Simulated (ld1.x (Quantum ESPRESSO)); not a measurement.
# Configuration tests for Fr (Z = 87) (ultrasoft)

ld1.x (Quantum ESPRESSO) 7.5 input, shortened:

```
&input
   title='Fr', zed=87., rel=2, dft='PZ', iswitch=3,
   config='[Rn] 6d0 7s0 7p1', rel_dist='average'
 /
 &inputp
   pseudotype=3, tm=.true., lloc=-1, rcloc=3.25,
   nlcc=.true., new_core_ps=.true., rcore=2.25,
   which_augfun='PSQ', rmatch_augfun_nc=.true.
 /
6
6S  1  0   2.00   0.00  2.60  2.80  0.0
7S  2  0   0.00   0.00  2.60  2.80  0.0
6P  2  1   6.00   0.00  3.10  3.55  0.0
7P  3  1   1.00   0.00  3.10  3.55  0.0
6D  3  2   0.00   0.00  3.15  3.70  0.0
6D  3  2   0.00   0.60  3.15  3.70  0.0
 &test
   configts(1)='6s2 6p6 6d0 7s0 7p1'
 /
```

Open shells are filled in proportion to 2j + 1 (rel_dist='average').

Energies are relative to the spin-unpolarised reference configuration 6s2 6p6 6d0 7s0 7p1; without spin polarisation the order of configurations can differ from experiment.

Its overlap operator is not positive definite in a basis up to 400 Ry (lowest eigenvalue s -0.05, p1/2 -1.16, p3/2 -0.55), so the file is unfit for use: the generalised eigenproblem breaks down once the basis is large enough, and its test numbers describe a broken file.

```
  valence configuration  charge  ΔE all-electron (eV)  error AE − PS (meV)
    6s2 6p6 6d0 7s1 7p0       0                -1.707                  -10
    6s2 6p6 6d0 7s0 7p0      +1                 2.486                 -2.2
  6s2 6p6 6d0 7s0.5 7p0    +0.5                -0.079                 -7.0
    6s1 6p6 6d0 7s1 7p0      +1                31.675                  +66
    6s2 6p5 6d0 7s1 7p0      +1                15.081                  +72
    6s2 6p6 6d1 7s0 7p0       0                 0.281                 -0.7
6s2 6p6 6d0.5 7s0.5 7p0       0                -0.708                 -4.8
```

Levels in the configuration 6s2 6p5 6d0 7s1 7p0:

```json
{"level": "6s j=1/2", "all-electron (eV)": "-37.565", "pseudo (eV)": "-37.422"}
{"level": "6p j=1/2", "all-electron (eV)": "-24.452", "pseudo (eV)": "-24.325"}
{"level": "6p j=3/2", "all-electron (eV)": "-19.433", "pseudo (eV)": "-19.361"}
{"level": "7s j=1/2", "all-electron (eV)": "-7.685", "pseudo (eV)": "-7.676"}
```

The ghost test of this file was not conclusive.

Timing: the run behind this took 3.3 s on one thread (processor not recorded).
